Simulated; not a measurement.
## Match the barriers

Saddle point of CH8SSi2, closed shell (CH₈SSi₂ ([CH3][SiH]([SiH3])[SH]) → CH₄SSi ([CH3][SiH][S]) + SiH₄; bonds formed: Si2–H4; bonds broken: Si1–Si2, S3–H4), PBE0-D4/def2-TZVP structure:

```xyz
12
angstrom
Si -0.5527 -0.3521 -0.8514
Si 1.7144 0.2465 0.2814
S -0.4171 -2.3285 -1.2862
H 0.8209 -1.1528 -0.4828
H -0.3522 0.6749 -1.9109
C -1.6609 0.2810 0.4974
H 1.8465 -0.2765 1.6633
H 1.3756 1.6952 0.3107
H 2.9608 0.0336 -0.4929
H -2.6922 0.1492 0.1505
H -1.5435 -0.3092 1.4074
H -1.4997 1.3386 0.7134
```

Basis: def2-TZVPP, with def2-QZVPP for the basis limit; cores frozen in the correlated methods. B3LYP uses VWN-RPA correlation. Extrapolation: Hartree–Fock as exp(−7.88 √X), correlation as X^−2.97. Four methods, as single points on the PBE0-D4 structures, gave these electronic barriers from the start structure: 179.6, 205.6, 230.0, 270.6 kJ/mol.

Problem. The methods were, in alphabetical order, B3LYP-D4, BHLYP-D4, HF, PBE-D4. Which gave which? (Judge from chemistry; the calculation decides.)

Solution. By the calculation: PBE-D4 179.6; B3LYP-D4 205.6; BHLYP-D4 230.0; HF 270.6 kJ/mol. For comparison, CCSD(T) at an estimated basis limit (MP2 extrapolated from triple and quadruple zeta, plus CCSD(T) − MP2 in triple zeta) gives 211.3 kJ/mol.

The T1 diagnostic stays at or below 0.016.

Labels in which every atom is bracketed show which atoms are joined, not bond orders.

For scale, one of the runs: CCSD(T)/def2-TZVPP, 269 basis functions, launched by `dft run in.yaml --threads 4 --pin off --events-out ev --progress --plain --max-ram 9574MiB`. Time: 98 s of wall clock on 4 CPU threads of an Arm Neoverse V2; the host was shared. Peak host memory: 6.2 GiB.
